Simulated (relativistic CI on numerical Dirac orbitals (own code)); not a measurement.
**Calculated levels, Ac21+**

These numbers are calculated, not measured: Dirac-Coulomb-Breit CI, orbitals from a KLI potential per configuration, QED by a radiative potential, unscaled Slater integrals (own radial code, finite nucleus).

Configuration list (outside the closed core [Kr] 4d10 4f14): 5s2 5p6, 5s2 5p5 5d, 5s 5p6 5d, 5s2 5p5 5f, 5s 5p6 5f, 5s2 5p5 5g, 5s2 5p5 6s, 5s 5p6 5g, 5s2 5p5 6p, 5p6 5d2, 5p5 5d3, 5p5 5d2 5f, 5p5 5d2 5g, 5p5 5d2 6s. Double excitations out of closed p, d and f shells are left out; levels of such configurations are missing from the list, as are those of other unlisted configurations, and high levels can miss mixing partners. These lack a partner that the ground configuration has and come out too high: 5s2 5p5 6p.

| No. | Configuration | Term | J | E (10³ cm⁻¹) | % | Next component (%) | Landé g | jj configuration (%) |
| --- | --- | --- | --- | --- | --- | --- | --- | --- |
| 1 | 5s2 5p6 | 1S | 0 | 0.0 | 100 |  |  | closed (100) |
| 2 | 5s2 5p5 5d | 3P° | 0 | 699.6 | 100 |  |  | 5p3/2^3 5d3/2 (100) |
| 3 | 5s2 5p5 5d | 3P° | 1 | 719.3 | 76 | 24 3D° | 1.260 | 5p3/2^3 5d3/2 (91) |
| 4 | 5s2 5p5 5d | 3F° | 3 | 734.3 | 58 | 33 1F° | 1.075 | 5p3/2^3 5d3/2 (99) |
| 5 | 5s2 5p5 5d | 3D° | 2 | 740.4 | 54 | 19 3F° | 1.097 | 5p3/2^3 5d3/2 (98) |
| 6 | 5s2 5p5 5d | 3F° | 4 | 786.9 | 100 |  | 1.249 | 5p3/2^3 5d5/2 (100) |
| 7 | 5s2 5p5 5d | 1D° | 2 | 799.0 | 49 | 42 3P° | 1.189 | 5p3/2^3 5d5/2 (98) |
| 8 | 5s2 5p5 5d | 3D° | 3 | 824.0 | 68 | 31 1F° | 1.226 | 5p3/2^3 5d5/2 (100) |
| 9 | 5s2 5p5 5d | 3D° | 1 | 901.3 | 44 | 40 1P° | 0.859 | 5p3/2^3 5d5/2 (84) |
| 10 | 5s2 5p5 5d | 3F° | 2 | 1134.7 | 71 | 23 1D° | 0.773 | 5p1/2 5p3/2^4 5d3/2 (100) |
| 11 | 5s2 5p5 5d | 3P° | 2 | 1208.9 | 42 | 39 3D° | 1.268 | 5p1/2 5p3/2^4 5d5/2 (100) |
| 12 | 5s2 5p5 5d | 3F° | 3 | 1218.8 | 40 | 36 1F° | 1.111 | 5p1/2 5p3/2^4 5d5/2 (100) |
| 13 | 5s2 5p5 5d | 1P° | 1 | 1233.6 | 60 | 32 3D° | 0.877 | 5p1/2 5p3/2^4 5d3/2 (93) |
| 14 | 5s 5p6 5d | 3D | 1 | 1619.3 | 59 | 41 5s2 5p5 5f 3D | 0.498 | 5s 5d3/2 (59) |
| 15 | 5s 5p6 5d | 3D | 2 | 1643.1 | 56 | 34 5s2 5p5 5f 3D | 1.133 | 5s 5d3/2 (51) |
| 16 | 5s2 5p5 6s | 3P° | 2 | 1658.2 | 100 |  | 1.499 | 5p3/2^3 6s (100) |
| 17 | 5s2 5p5 6s | 1P° | 1 | 1667.8 | 65 | 35 3P° | 1.171 | 5p3/2^3 6s (100) |
| 18 | 5s 5p6 5d | 3D | 3 | 1691.4 | 46 | 32 5s2 5p5 5f 3D | 1.271 | 5s 5d5/2 (46) |
| 19 | 5s2 5p5 5f | 3G | 4 | 1721.5 | 58 | 36 1G | 1.041 | 5p3/2^3 5f5/2 (99) |
| 20 | 5s2 5p5 5f | 3G | 5 | 1724.8 | 100 |  | 1.199 | 5p3/2^3 5f7/2 (100) |
| 21 | 5s2 5p5 5f | 1F | 3 | 1736.3 | 41 | 31 3F | 0.956 | 5p3/2^3 5f5/2 (91) |
| 22 | 5s 5p6 5d | 1D | 2 | 1748.0 | 43 | 30 5s2 5p5 5f 3D | 1.021 | 5s 5d3/2 (48) |
| 23 | 5s2 5p5 5f | 3F | 4 | 1753.6 | 67 | 29 1G | 1.169 | 5p3/2^3 5f7/2 (99) |
| 24 | 5s2 5p5 5f | 3D | 1 | 1759.4 | 59 | 41 5s 5p6 5d 3D | 0.498 | 5p3/2^3 5f5/2 (59) |
| 25 | 5s2 5p5 5f | 1D | 2 | 1767.3 | 44 | 37 3F | 0.880 | 5p3/2^3 5f7/2 (43) |
| 26 | 5s 5p6 5d | 3D | 3 | 1787.3 | 52 | 17 5s2 5p5 5f 3D | 1.240 | 5s 5d5/2 (52) |
| 27 | 5s 5p6 5d | 1D | 2 | 1802.1 | 38 | 27 3D | 1.072 | 5s 5d5/2 (65) |
| 28 | 5s2 5p5 6p | 3P | 1 | 1874.1 | 47 | 36 3S | 1.556 | 5p3/2^3 6p1/2 (99) |
| 29 | 5s2 5p5 6p | 3D | 2 | 1878.5 | 51 | 34 1D | 1.160 | 5p3/2^3 6p1/2 (100) |
| 30 | 5s2 5p5 6p | 3D | 3 | 2033.0 | 100 |  | 1.332 | 5p3/2^3 6p3/2 (100) |
| 31 | 5s2 5p5 6p | 1P | 1 | 2033.4 | 56 | 34 3S | 1.293 | 5p3/2^3 6p3/2 (99) |
| 32 | 5s2 5p5 6p | 3P | 2 | 2046.6 | 67 | 33 1D | 1.335 | 5p3/2^3 6p3/2 (100) |
| 33 | 5s2 5p5 6p | 1S | 0 | 2072.1 | 59 | 41 3P |  | 5p3/2^3 6p3/2 (99) |
| 34 | 5s2 5p5 6s | 3P° | 0 | 2072.7 | 100 |  |  | 5p1/2 5p3/2^4 6s (100) |
| 35 | 5s2 5p5 6s | 3P° | 1 | 2077.0 | 65 | 35 1P° | 1.325 | 5p1/2 5p3/2^4 6s (100) |
| 36 | 5s2 5p5 5f | 3G | 3 | 2131.5 | 71 | 19 1F | 0.828 | 5p1/2 5p3/2^4 5f5/2 (99) |
| 37 | 5s2 5p5 5f | 3G | 4 | 2152.3 | 39 | 34 1G | 1.086 | 5p1/2 5p3/2^4 5f7/2 (100) |
| 38 | 5s2 5p5 5f | 3D | 3 | 2153.7 | 51 | 30 3F | 1.198 | 5p1/2 5p3/2^4 5f7/2 (98) |
| 39 | 5s2 5p5 5f | 3F | 2 | 2160.0 | 43 | 38 1D | 0.888 | 5p1/2 5p3/2^4 5f5/2 (99) |
| 40 | 5s2 5p5 6p | 3D | 1 | 2290.2 | 73 | 24 1P | 0.664 | 5p1/2 5p3/2^4 6p1/2 (100) |
| 41 | 5s2 5p5 6p | 3P | 0 | 2318.6 | 59 | 41 1S |  | 5p1/2 5p3/2^4 6p1/2 (99) |
| 42 | 5s2 5p5 6p | 3P | 1 | 2451.1 | 52 | 27 3S | 1.482 | 5p1/2 5p3/2^4 6p3/2 (100) |
| 43 | 5s2 5p5 6p | 3D | 2 | 2453.8 | 49 | 34 1D | 1.167 | 5p1/2 5p3/2^4 6p3/2 (100) |
| 44 | 5s2 5p5 5g | 3F° | 2 | 2472.0 | 93 | 7 5s 5p6 5f 3F° | 0.666 | 5p3/2^3 5g7/2 (93) |
| 45 | 5s2 5p5 5g | 3F° | 3 | 2482.7 | 74 | 10 3G° | 1.041 | 5p3/2^3 5g9/2 (55) |
| 46 | 5s2 5p5 5g | 3H° | 6 | 2492.8 | 100 |  | 1.166 | 5p3/2^3 5g9/2 (100) |
| 47 | 5s2 5p5 5g | 3F° | 4 | 2498.9 | 46 | 28 3G° | 1.137 | 5p3/2^3 5g9/2 (91) |
| 48 | 5s2 5p5 5g | 3H° | 5 | 2499.6 | 57 | 40 1H° | 1.024 | 5p3/2^3 5g7/2 (100) |
| 49 | 5s2 5p5 5g | 1G° | 4 | 2513.9 | 39 | 32 3G° | 0.956 | 5p3/2^3 5g7/2 (95) |
| 50 | 5s2 5p5 5g | 3G° | 5 | 2516.1 | 68 | 26 1H° | 1.138 | 5p3/2^3 5g9/2 (100) |
| 51 | 5s2 5p5 5g | 1F° | 3 | 2519.1 | 54 | 44 3G° | 0.888 | 5p3/2^3 5g7/2 (57) |
| 52 | 5s 5p6 5f | 3F° | 3 | 2687.1 | 73 | 21 1F° | 1.051 | 5s 5f5/2 (90) |
| 53 | 5s 5p6 5f | 3F° | 4 | 2691.4 | 93 | 4 5s2 5p5 5g 3G° | 1.234 | 5s 5f7/2 (93) |
| 54 | 5s 5p6 5f | 3F° | 2 | 2692.7 | 93 | 7 5s2 5p5 5g 3F° | 0.665 | 5s 5f5/2 (93) |
| 55 | 5s 5p6 5f | 1F° | 3 | 2713.1 | 77 | 20 3F° | 1.017 | 5s 5f7/2 (92) |
| 56 | 5s2 5p5 5g | 3H° | 4 | 2914.9 | 71 | 16 1G° | 0.864 | 5p1/2 5p3/2^4 5g7/2 (99) |
| 57 | 5s2 5p5 5g | 3H° | 5 | 2918.6 | 38 | 33 1H° | 1.069 | 5p1/2 5p3/2^4 5g9/2 (100) |
| 58 | 5s2 5p5 5g | 3F° | 4 | 2922.7 | 54 | 24 3G° | 1.155 | 5p1/2 5p3/2^4 5g9/2 (95) |
| 59 | 5s2 5p5 5g | 3G° | 3 | 2930.6 | 42 | 34 1F° | 0.915 | 5p1/2 5p3/2^4 5g7/2 (98) |
| 60 | 5p6 5d2 | 3F | 2 | 3382.4 | 78 | 19 1D | 0.748 | 5d3/2^2 (98) |
| 61 | 5p6 5d2 | 3P | 0 | 3421.2 | 78 | 21 1S |  | 5d3/2^2 (95) |
| 62 | 5s 5p6 5g | 1G | 4 | 3442.5 | 52 | 39 5p6 5d2 1G | 1.021 | 5d3/2 5d5/2 (48) |
| 63 | 5p6 5d2 | 3F | 3 | 3446.6 | 99 | 1 5p5 5d2 5f 3F | 1.082 | 5d3/2 5d5/2 (99) |
| 64 | 5s 5p6 5g | 3G | 5 | 3459.6 | 100 |  | 1.199 | 5s 5g9/2 (100) |
| 65 | 5s 5p6 5g | 3G | 4 | 3460.1 | 100 |  | 1.049 | 5s 5g7/2 (56) |
| 66 | 5s 5p6 5g | 3G | 3 | 3460.4 | 100 |  | 0.749 | 5s 5g7/2 (100) |
| 67 | 5p6 5d2 | 3P | 2 | 3466.2 | 49 | 33 1D | 1.192 | 5d3/2 5d5/2 (98) |
| 68 | 5p6 5d2 | 3P | 1 | 3471.7 | 99 | 1 5p5 5d2 5f 3P | 1.500 | 5d3/2 5d5/2 (99) |
| 69 | 5p6 5d2 | 3F | 4 | 3490.3 | 53 | 35 5s 5p6 5g 1G | 1.132 | 5d3/2 5d5/2 (39) |
| 70 | 5p6 5d2 | 1G | 4 | 3535.3 | 49 | 38 3F | 1.094 | 5d5/2^2 (74) |

Energies count from the lowest computed level; ° marks odd parity. Filled j subshells are mostly left out of the jj labels.

The mean weight of the leading LS term, summed over parents, in these 70 levels is 66 %, and that of the leading jj configuration (from the same eigenvectors) 89 %, so jj coupling describes them better and the LS labels are nominal.

At this charge energies of transitions that change n are usually good to better than 1 %, and those within a shell (Δn = 0) to a few per cent.

LS names give the leading component of a level, which can be under half, so a name can repeat, a term be missing and a line seem to break the LS rules.

The run behind this took 2.4 s on one thread of Arm Neoverse N1. The host was shared with other jobs.
